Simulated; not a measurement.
Coulomb parameter of the 4d shell of the zirconium ion Zr+ in the model configuration [Kr] 4d0.5 5s1 5p1.5, as a second difference U = [E(n + 0.5) + E(n - 0.5) - 2 E(n)] / (0.5)^2 with all orbitals relaxed. "Bare": the charge of the atom changes with n. "Screened": the 5p shell takes up the change at fixed total charge, which measures U(4d,4d) + U(5p,5p) - 2 U(4d,5p). All-electron calculation, scalar-relativistic Kohn-Sham, PBE, spin-unpolarised, spherical densities, finite nucleus; Fermi nuclear charge, rms radius 4.2694 fm. Program: a radial shooting solver on a logarithmic mesh with Libxc functionals. Estimate both.

Answer. U(bare) = 9.646 eV, U(screened by 5p) = 1.981 eV, against the Slater integral F0(4d,4d) = 12.855 eV with frozen orbitals.

Run times: 5 timed runs behind this took 0.11 to 0.13 s of wall time each (median 0.13 s), on one thread (processor not recorded).
